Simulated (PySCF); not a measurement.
**Two-dimensional NMR puzzle**

Compound of formula C$_{10}$H$_{8}$O. Correlations simulated from computed shifts and the bond graph:

HSQC (one-bond C–H):
```
  δH     δC
7.57  148.2
7.06  152.3
6.94  155.1
6.82  139.2
6.67  117.9
6.65  114.5
4.09   51.8
4.04   50.7
```

COSY cross peaks (H two or three bonds apart, from the bond graph; peaks can be absent where the dihedral angle is near 90°):
```
  δH    δH
7.57  6.67
7.06  6.94
7.06  4.09
6.94  4.04
6.82  4.04
6.67  6.65
4.09  4.04
```

HMBC (two and three bonds, from the bond graph):
```
  δH                                       δC
7.57                      157.8, 117.9, 114.5
7.06                 155.1, 152.9, 51.8, 50.7
6.94                 152.3, 139.2, 51.8, 50.7
6.82          157.8, 155.1, 152.9, 51.8, 50.7
6.67                      157.8, 148.2, 114.5
6.65               157.8, 152.9, 148.2, 117.9
4.09  157.8, 155.1, 152.9, 152.3, 139.2, 50.7
4.04         155.1, 152.9, 152.3, 139.2, 51.8
```

Carbons without hydrogens: δ 157.8, 152.9.

Level of theory: geometry: GFN2-xTB, σ from GIAO-PBE0/pcSseg-1, in PySCF 2.14.0 with density-fitted response routines (a single conformation, non-relativistic, gas phase).

Shifts are taken against calculated references (same method and geometry level): TMS for $^{1}$H (σ = 31.72 ppm), $^{13}$C (σ = 186.93 ppm).

Exchangeable hydrogens are left out of these lists.

Assemble the structure.

Results:

`InChI=1S/C10H8O/c1-2-10(11-5-1)9-6-7-3-4-8(7)9/h1-8H/t7-,8-/m0/s1`.

Numbering as in the mapped SMILES `[CH:1]1=[CH:2][C@@H:3]2[C:4]([c:5]3[cH:6][cH:7][cH:8][o:9]3)=[CH:10][C@H:11]12`; H(Xn) means a hydrogen on atom n.

- δC 157.8 is C5, a substituted aromatic carbon next to the ring oxygen.
- δC 155.1 is C1, an alkene CH (δH 6.94).
- δC 152.9 is C4, a fully substituted alkene carbon.
- δC 152.3 is C2, an alkene CH (δH 7.06).
- δC 148.2 is C8, an aromatic CH next to the ring oxygen (δH 7.57).
- δC 139.2 is C10, an alkene CH (δH 6.82).
- δC 117.9 is C7, an aromatic CH (δH 6.67).
- δC 114.5 is C6, an aromatic CH (δH 6.65).
- δC 51.8 is C3, an allylic sp3 CH (δH 4.09).
- δC 50.7 is C11, an allylic sp3 CH (δH 4.04).
- HMBC from δH 7.57 reaches the proton-free carbon C5.
- HMBC from δH 7.06 reaches the proton-free carbon C4.
- HMBC from δH 6.82 reaches the proton-free carbons C5, C4.
- HMBC from δH 6.67 reaches the proton-free carbon C5.
- COSY links 7.57–6.67, 7.06–6.94, 7.06–4.09, 6.94–4.04, 6.82–4.04, 6.67–6.65.

The data come from this structure; uniqueness wasn't tested.

Shifts are as computed. Against solution values, carbons near 30 ppm lie about +3 ppm off and those near 130 ppm about +5 ppm. Of 1211 compounds with measured shifts, 218 miss one by over three times the rms of a fit or turn the order of signals round; such compounds aren't used in these exercises.

Run time: the PBE0/pcSseg-1 NMR shielding run behind this (19 atoms in its input) took 58 s (wall time) on one thread of Intel Xeon Platinum 8488C, with a peak memory of 1 GiB. The host was shared, so the time is rough.
